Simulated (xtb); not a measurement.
xtb input (GFN2-xTB):

```bash
xtb mol.xyz --gfn 2 --ohess tight --chrg 0 --uhf 1
```
mol.xyz:
```
5

C     -0.65675905    -0.15164789    -0.18028237
N      0.78484719    -0.13102968    -0.14373988
C      1.93307691    -0.15482222    -0.11512172
H     -1.00617721    -0.46560749     0.80750201
H     -1.00131000     0.85189904    -0.33754293
```

Output:

```
-----------------------------------------------------------
     |                   =====================                   |
     |                           x T B                           |
     |                   =====================                   |
     |                         S. Grimme                         |
     |          Mulliken Center for Theoretical Chemistry        |
     |                    University of Bonn                     |
      -----------------------------------------------------------

   xtb is free software: you can redistribute it and/or modify it under
   the terms of the GNU Lesser General Public License as published by
   the Free Software Foundation, either version 3 of the License, or
   (at your option) any later version.

   xtb is distributed in the hope that it will be useful,
   but WITHOUT ANY WARRANTY; without even the implied warranty of
   MERCHANTABILITY or FITNESS FOR A PARTICULAR PURPOSE.  See the
   GNU Lesser General Public License for more details.

   Cite this work as:
   * C. Bannwarth, E. Caldeweyher, S. Ehlert, A. Hansen, P. Pracht,
     J. Seibert, S. Spicher, S. Grimme, WIREs Comput. Mol. Sci., 2020, 11,
     e01493. DOI: 10.1002/wcms.1493

   for GFN2-xTB:
   * C. Bannwarth, S. Ehlert and S. Grimme., J. Chem. Theory Comput., 2019,
     15, 1652-1671. DOI: 10.1021/acs.jctc.8b01176
   for GFN1-xTB:
   * S. Grimme, C. Bannwarth, P. Shushkov, J. Chem. Theory Comput., 2017,
     13, 1989-2009. DOI: 10.1021/acs.jctc.7b00118
   for GFN0-xTB:
   * P. Pracht, E. Caldeweyher, S. Ehlert, S. Grimme, ChemRxiv, 2019, preprint.
     DOI: 10.26434/chemrxiv.8326202.v1
   for GFN-FF:
   * S. Spicher and S. Grimme, Angew. Chem. Int. Ed., 2020, 59, 15665-15673.
     DOI: 10.1002/anie.202004239

   for ALPB and GBSA implicit solvation:
   * S. Ehlert, M. Stahn, S. Spicher, S. Grimme, J. Chem. Theory Comput.,
     2021, 17, 4250-4261. DOI: 10.1021/acs.jctc.1c00471

   for ddCOSMO and CPCM-X implicit solvation:
   * M. Stahn, S. Ehlert, S. Grimme, J. Phys. Chem. A,
     2023, XX, XXXX-XXXX. DOI: 10.1021/acs.jpca.3c04382

   for DFT-D4:
   * E. Caldeweyher, C. Bannwarth and S. Grimme, J. Chem. Phys., 2017,
     147, 034112. DOI: 10.1063/1.4993215
   * E. Caldeweyher, S. Ehlert, A. Hansen, H. Neugebauer, S. Spicher,
     C. Bannwarth and S. Grimme, J. Chem. Phys., 2019, 150, 154122.
     DOI: 10.1063/1.5090222
   * E. Caldeweyher, J.-M. Mewes, S. Ehlert and S. Grimme, Phys. Chem. Chem. Phys.
     2020, 22, 8499-8512. DOI: 10.1039/D0CP00502A

   for sTDA-xTB:
   * S. Grimme and C. Bannwarth, J. Chem. Phys., 2016, 145, 054103.
     DOI: 10.1063/1.4959605

   in the mass-spec context:
   * V. Asgeirsson, C. Bauer and S. Grimme, Chem. Sci., 2017, 8, 4879.
[...]
                xx          xy          yy          xz          yz          zz
 q only:       -1.666       0.260       0.872       0.206      -0.341       0.794
  q+dip:       -3.536       0.506       1.907       0.395      -1.114       1.629
   full:       -5.082       0.797       2.616       0.692      -0.685       2.466

           -------------------------------------------------
          |                Geometry Summary                 |
           -------------------------------------------------

      molecular mass/u    :       40.0440565
   center of mass at/Å    :        0.6321209      -0.0765007      -0.0580788
  moments of inertia/u·Å² :        0.1764937E+01   0.4319943E+02   0.4496436E+02
rotational constants/cm⁻¹ :        0.9551408E+01   0.3902281E+00   0.3749110E+00

 * 4 selected distances

     #   Z          #   Z                                           value/Å
     1   6 C        2   7 N                                       1.2972130 (max)
     2   7 N        3   6 C                                       1.1854754
     1   6 C        4   1 H                                       1.0758570 (min)
     1   6 C        5   1 H                                       1.0761968

 * 2 distinct bonds (by element types)

   Z      Z             #   av. dist./Å        max./Å        min./Å
   1 H    6 C           2     1.0760269     1.0761968     1.0758570
   6 C    7 N           2     1.2413442     1.2972130     1.1854754

           -------------------------------------------------
          |               Frequency Printout                |
           -------------------------------------------------
 projected vibrational frequencies (cm⁻¹)
eigval :       -0.00    -0.00    -0.00    -0.00     0.00     0.00
eigval :      311.77   325.14   637.10  1025.92  1211.85  1376.90
eigval :     2040.63  3093.48  3125.94
 reduced masses (amu)
   1:  2.45   2:  9.33   3: 11.82   4: 10.08   5: 12.26   6: 12.22   7: 11.34   8: 12.54
   9:  3.81  10:  4.24  11:  8.68  12:  4.71  13: 13.11  14:  1.40  15:  2.15
 IR intensities (km·mol⁻¹)
   1:  1.08   2:  4.56   3:  0.03   4:  8.64   5:  1.72   6:  2.94   7:  0.14   8:  0.80
   9: 34.44  10:  3.08  11:  0.34  12:  4.64  13: 11.33  14:  1.26  15:  6.81
 Raman intensities (Ä⁴*amu⁻¹)
   1:  0.00   2:  0.00   3:  0.00   4:  0.00   5:  0.00   6:  0.00   7:  0.00   8:  0.00
   9:  0.00  10:  0.00  11:  0.00  12:  0.00  13:  0.00  14:  0.00  15:  0.00
 output can be read by thermo (or use thermo option).
 writing <g98.out> molden fake output.
 recommended (thermochemical) frequency scaling factor: 1.0
           -------------------------------------------------
          |             Thermodynamic Functions             |
           -------------------------------------------------

c2v symmetry found (for desy threshold:  0.10E+00) used in thermo

          ...................................................
          :                      SETUP                      :
          :.................................................:
          :  # frequencies                           9      :
          :  # imaginary freq.                       0      :
          :  linear?                             false      :
Note: The following floating-point exceptions are signalling: IEEE_DENORMAL
normal termination of xtb
          :  only rotor calc.                    false      :
          :  symmetry                              c2v      :
          :  rotational number                       2      :
          :  scaling factor                  1.0000000      :
          :  rotor cutoff                   50.0000000 cm⁻¹ :
          :  imag. cutoff                  -20.0000000 cm⁻¹ :
          :.................................................:

    mode    ω/cm⁻¹     T·S(HO)/kcal·mol⁻¹    T·S(FR)/kcal·mol⁻¹   T·S(vib)
   ------------------------------------------------------------------------
   ------------------------------------------------------------------------

   temp. (K)  partition function   enthalpy   heat capacity  entropy
                                   cal/mol     cal/K/mol   cal/K/mol   J/K/mol
 298.15  VIB   1.72                  623.718      4.902      3.172
         ROT  0.224E+04              888.752      2.981     18.308
         INT  0.385E+04             1512.471      7.883     21.480
         TR   0.245E+27             1481.254      4.968     36.973
         TOT                        2993.7245    12.8509    58.4534   244.5690

       T/K    H(0)-H(T)+PV         H(T)/Eh          T*S/Eh         G(T)/Eh
   ------------------------------------------------------------------------
    298.15    0.477080E-02    0.347258E-01    0.277731E-01    0.695273E-02
   ------------------------------------------------------------------------

         :::::::::::::::::::::::::::::::::::::::::::::::::::::
         ::                  THERMODYNAMIC                  ::
         :::::::::::::::::::::::::::::::::::::::::::::::::::::
         :: total free energy          -8.063260141936 Eh   ::
         ::.................................................::
         :: total energy               -8.070212875939 Eh   ::
         :: zero point energy           0.029955019999 Eh   ::
         :: G(RRHO) w/o ZPVE           -0.023002285997 Eh   ::
         :: G(RRHO) contrib.            0.006952734002 Eh   ::
         :::::::::::::::::::::::::::::::::::::::::::::::::::::

optimized geometry written to: xtbopt.xyz

           -------------------------------------------------
          | TOTAL ENERGY               -8.070212875939 Eh   |
          | TOTAL ENTHALPY             -8.035487052330 Eh   |
          | TOTAL FREE ENERGY          -8.063260141936 Eh   |
          | GRADIENT NORM               0.000561957270 Eh/α |
          | HOMO-LUMO GAP               3.647370975076 eV   |
           -------------------------------------------------

------------------------------------------------------------------------
------------------------------------------------------------------------
 total:
 SCF:
 ANC optimizer:
 analytical hessian:
```
